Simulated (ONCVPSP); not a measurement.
How hard is this Fr (Z = 87) ONCV potential?

ONCVPSP 4.0.1 input, shortened (lines: element, Z, core and valence counts, functional; n l f; lmax; l rc ep ncon nbas qcut; lloc lpopt rc5 dvloc0; l nproj debl; icmod fcfact rcfact), PBEsol, scalar-relativistic:

```
  Fr 87.00   13    3  -116133      upf
    1    0    2.00
    2    0    2.00
    2    1    6.00
    3    0    2.00
    3    1    6.00
    3    2   10.00
    4    0    2.00
    4    1    6.00
    4    2   10.00
    4    3   14.00
    5    0    2.00
    5    1    6.00
    5    2   10.00
    6    0    2.00
    6    1    6.00
    7    0    1.00
    2
    0    2.90    0.00    4    8    4.90
    1    2.70    0.00    4    7    4.80
    2    2.55    0.11    3    7    3.40
    2    5    2.55    0.00
    0    2    0.90
    1    2    0.60
    2    0    1.10
    3    2.75    1.55
```

Task: For each optimised wave give the share of its norm inside rc, the residual kinetic energy above qcut (Ha) and the cutoffs (Ha) for errors of 10, 1, 0.1 and 0.01 mHa per electron.

Result:

```csv
wave,norm inside rc,residual KE,10 mHa,1 mHa,0.1 mHa,0.01 mHa
6s,0.960,4.5e-08,4.8,6.8,8.4,9.7
7s,0.059,5.4e-08,1.9,5.9,8.0,9.4
6p,0.753,2.2e-06,3.5,7.3,9.1,10.9
p projector 2,0.109,2.5e-06,2.4,6.8,9.0,10.9
d projector 1,0.281,3.5e-05,2.0,2.9,4.0,11.6
```

The occupied waves need 7.3 Ha and 9.1 Ha for 1 and 0.1 mHa.

The ONCVPSP run behind this took 5.4 s on one thread (processor not recorded).
